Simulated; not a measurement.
Ionisation ladder of francium, from Fr I to Fr XXII. Each ion is in the ground configuration listed by NIST, and IE = E(next ion) - E(this ion). All-electron calculation, non-relativistic Kohn-Sham, LDA (Slater exchange, Perdew-Wang correlation), spin-unpolarised, spherical densities, point nucleus; relativity is left out, which matters for an element this heavy. Program: a radial shooting solver on a logarithmic mesh with Libxc functionals.

species,configuration,E (hartree),"IE, Delta-SCF (eV)",<r> HOMO (bohr),"IE, NIST (eV)",kind,error (eV)
Fr I,[Rn] 7s1,-22470.2839,3.700,6.00,4.073,exp.,-0.373
Fr II,[Rn],-22470.1479,22.038,2.29,22,semi-emp.,-0.362
Fr III,[Hg] 6p5,-22469.3380,31.538,2.20,34,semi-emp.,-1.962
Fr IV,[Hg] 6p4,-22468.1790,41.582,2.13,39,theory,+2.482
Fr V,[Hg] 6p3,-22466.6509,52.094,2.06,50,theory,+2.094
Fr VI,[Hg] 6p2,-22464.7365,63.006,2.01,67,theory,-3.994
Fr VII,[Hg] 6p1,-22462.4211,74.246,1.95,80,theory,-5.754
Fr VIII,[Hg],-22459.6926,99.390,1.76,106,theory,-6.610
Fr IX,[Xe] 4f14 5d10 6s1,-22456.0401,112.05,1.72,120,theory,-8.0
Fr X,[Xe] 4f14 5d10,-22451.9225,184.59,0.992,179,theory,+5.6
Fr XI,[Xe] 4f14 5d9,-22445.1390,206.63,0.977,200,theory,+6.6
Fr XII,[Xe] 4f14 5d8,-22437.5455,229.20,0.962,222,theory,+7.1
Fr XIII,[Xe] 4f14 5d7,-22429.1224,252.29,0.948,245,theory,+7.3
Fr XIV,[Xe] 4f14 5d6,-22419.8510,275.86,0.935,269,theory,+6.9
Fr XV,[Xe] 4f14 5d5,-22409.7132,299.91,0.922,293,theory,+6.9
Fr XVI,[Xe] 4f14 5d4,-22398.6917,324.41,0.910,324,theory,+0.4
Fr XVII,[Xe] 4f14 5d3,-22386.7700,349.34,0.898,349,theory,+0.3
Fr XVIII,[Xe] 4f14 5d2,-22373.9320,374.69,0.887,375,theory,-0.3
Fr XIX,[Xe] 4f14 5d1,-22360.1623,400.45,0.876,400,theory,+0.4
Fr XX,[Xe] 4f14,-22345.4462,508.82,0.808,530,theory,-21.2
Fr XXI,[Kr] 4d10 4f14 5s2 5p5,-22326.7473,537.03,0.801,560,theory,-23.0
Fr XXII,[Kr] 4d10 4f14 5s2 5p4,-22307.0117,565.53,0.794,590,theory,-24.5

Reference values: NIST Atomic Spectra Database (exp. = measured, semi-emp. = semi-empirical, theory = theoretical value adopted there). Errors are taken from the NIST values before rounding. The ionisation energy per charge of the ion left behind rises most, in proportion, at Fr II ([Rn]), from 3.700 to 11.019 eV. Against the entries that are not theoretical the mean signed error is -5.5 % and the largest -9.2 %. Relativity is left out here, which matters for elements this heavy. Spin polarisation and multiplet splitting are left out, so open shells lie too high by an amount that depends on their filling.

Beside tabulated values, note that spin-unpolarised runs miss the spin-polarisation part of the exchange energy of open shells.

Time and hardware: 23 timed runs behind this needed 0.15 to 0.21 s of wall time each (median 0.17 s), on one thread (processor not recorded).
